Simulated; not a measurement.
`N[SiH](Cl)BO` + `C=[CH][GaH][GeH3]` → `O[BH][GaH][GeH3]` + `C=C[SiH](N)Cl`  (redistribution)

Gas-phase electronic energies from the program, PBE0-D4/def2-TZVP geometries. CCSD(T)/CBS adds triple-zeta CCSD(T) − MP2 to the extrapolated MP2 energy (def2 sets, frozen cores). DFT in def2-TZVPP. B3LYP here is the variant with VWN-RPA as its local correlation; programs differ in this. For Ga, Ge outer-core shells are correlated without core-valence functions, which leaves a few kJ/mol of doubt a bond. Scalar relativity is left out up to krypton. Each species was taken in one conformer, which may not be the lowest.

| level | ΔE (kJ/mol) | difference from CCSD(T)/CBS |
| --- | --- | --- |
| PBE-D4 | -11.6 | -1.1 |
| r2SCAN-D4 | -13.8 | -3.3 |
| PBE0-D4 | -12.3 | -1.8 |
| B3LYP-D4 | -11.5 | -1.0 |
| ωB97X-V | -10.7 | -0.2 |
| ωB97M-V | -15.0 | -4.5 |
| B2PLYP | -11.1 | -0.6 |
| PBE | -12.2 | -1.7 |
| r2SCAN | -14.0 | -3.5 |
| PBE0 | -12.9 | -2.4 |
| B3LYP | -12.5 | -2.0 |
| HF/def2-TZVPP | -10.1 | 0.4 |
| MP2/def2-TZVPP | -9.5 | 1.0 |
| SCS-MP2/def2-TZVPP | -8.9 | 1.6 |
| CCSD/def2-TZVPP | -10.0 | 0.5 |
| CCSD(T)/def2-TZVPP | -9.3 | 1.2 |
| HF/def2-QZVPP | -10.4 | 0.1 |
| MP2/def2-QZVPP | -10.3 | 0.2 |
| SCS-MP2/def2-QZVPP | -9.6 | 0.9 |
| HF/CBS(def2) | -10.5 | 0.0 |
| MP2/CBS(def2) | -10.7 | -0.2 |
| CCSD/CBS(def2) | -11.1 | -0.6 |
| CCSD(T)/CBS | -10.5 | 0 |

Largest T1 diagnostic among the species: 0.014.

CCSD(T)/CBS has its own doubt, a few kJ/mol and more with outer-core shells, so smaller differences from it don't rank the levels.

Wall-clock times of runs on species here (10 to 11 atoms): PBE-D4/def2-TZVPP single point (4 runs), 1.1 to 3.1 s each; B3LYP-D4/def2-TZVPP single point (4 runs), 2 to 5.5 s each; MP2/def2-QZVPP single point (4 runs), 9.5 to 25 s each; PBE0-D4/def2-TZVP vibrational analysis (3 runs), 60 s to 2.9 min each. They ran on 4 threads of various AMD EPYC, Arm Neoverse and Intel Xeon processors (where recorded). Some hosts were shared, and the program was a development build.
